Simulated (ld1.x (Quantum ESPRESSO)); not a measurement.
# Building the ultrasoft potential for oxygen (PBEsol, scalar-relativistic).

| Item | Value |
| --- | --- |
| Element | O |
| Generator | ld1.x (Quantum ESPRESSO) 7.5 |
| Type | ultrasoft |
| Functional | PBEsol |
| Relativity | scalar-relativistic |
| Frozen core | [He] |
| Valence charge | 6 |
| Reference configuration | 2s2 2p1 (charge +3) |
| Partial waves | 2s (bound): rcut 0.85, rcutus 0.95 bohr; 2s channel at -4.3 Ry: rcut 0.85, rcutus 0.95 bohr; 2p (bound): rcut 1.60, rcutus 1.70 bohr; 2p channel at -1.05 Ry: rcut 1.60, rcutus 1.70 bohr; 3d channel at -0.15 Ry: rc 1.25 bohr |
| Local potential | the d channel |
| Core correction | a·sin(br)/r model core inside 0.65 bohr |
| Augmentation charge | PSQ, radius 0.70 bohr |

All-electron outer shells of the reference configuration (PBEsol, scalar-relativistic, ld1.x):

```
shell  level (eV)  outermost node (bohr)  outermost maximum (bohr)
   2s      -79.23                   0.27                      0.81
   2p      -64.76                      –                      0.70
```

Q: Does the generator finish with these settings?

A: Yes, a potential is produced and its reference levels are reproduced.

Q: Is the overlap operator S = 1 + Σ q|β⟩⟨β| positive definite (Bessel basis up to 400 Ry)?

A: No: its lowest eigenvalue is -3.203, in the p channel, so the generalised eigenproblem breaks down once the basis is large enough.

7 of 7 tests not solved or not reliable. Not counted: 2s2 2p4.3 (solver errors, printed error -400 eV); 2s1 2p5 (solver errors, printed error -348 eV); 2s0 2p6 (solver errors, printed error -341 eV); 4 more.

The ghost test of this file was not conclusive. Its overlap operator is not positive definite in a basis up to 400 Ry (lowest eigenvalue p -3.20), so the file is unfit for use: the generalised eigenproblem breaks down once the basis is large enough, and its test numbers describe a broken file.

Cost: the calculation behind this took 1.2 s on one thread (processor not recorded).
